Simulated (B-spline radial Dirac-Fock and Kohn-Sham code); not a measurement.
# Md⁴⁷⁺: scattering cross sections and density moments

System: the Md⁴⁷⁺ ion, configuration [Kr] 4d10 4f8.

Input file task.json (cfg lists n, l and occupation; rrms is the nuclear radius in fm):

```json
{"items": [{
  "Z": 101,
  "q": 47,
  "cfg": [[1, 0, 2], [2, 0, 2], [2, 1, 6], [3, 0, 2], [3, 1, 6], [3, 2, 10], [4, 0, 2], [4, 1, 6], [4, 2, 10], [4, 3, 8]],
  "A": 258,
  "rrms": 5.8921,
  "do": ["scatter"],
  "s": [0.0, 0.04, 0.05, 0.06, 0.07, 0.09, 0.11, 0.13, 0.16, 0.19, 0.23, 0.28, 0.34, 0.41, 0.49, 0.59, 0.72, 0.87, 1.05, 1.27, 1.53, 1.85, 2.24],
  "pz": [0, 0.1, 0.14, 0.2, 0.29, 0.41, 0.59, 0.84, 1.2, 1.7, 2.4, 3.5, 4.9, 7.0, 10.0, 14.0, 20.0, 29.0, 41.0, 59.0, 84.0],
  "hv_scatter": [2000, 5000, 8047.8, 30000, 50000, 100000, 500000, 1000000]
}]}
```

Launch: `python xray_run.py task.json out`

These are calculated numbers from a B-spline atomic structure program; the model is relativistic Hartree-Fock (Dirac-Fock) wave functions, averaged over the configuration.

| Item | Value |
| --- | --- |
| Sum of ⟨r⟩ | 9.991 bohr |
| Sum of ⟨r²⟩ | 2.713 bohr² |
| Sum of ⟨1/r⟩ | 862.80 per bohr |
| Langevin diamagnetic susceptibility | -2.15 × 10⁻⁶ cm³/mol |
| Lamb shielding (α²/3)Σ⟨1/r⟩ | 15320 ppm |

Coherent scattering is the Thomson cross section weighted by f₀², without anomalous dispersion; incoherent scattering is Klein-Nishina weighted by S. The Lamb formula is the non-relativistic shielding expression. Electron correlation is left out. A dash stands where the photon energy is too low for the impulse approximation behind that column.

```csv
hν (keV),coherent (b),incoherent (b),incoherent per electron (b)
2,1921,–,–
5,1829,–,–
8.0478,1674,–,–
30,612.7,10.32,0.191
50,318.6,14.79,0.274
100,110.7,18.53,0.343
500,6.662,14.72,0.273
1000,1.797,11.12,0.206
```

Incoherent scattering overtakes coherent scattering between 100 and 500 keV.
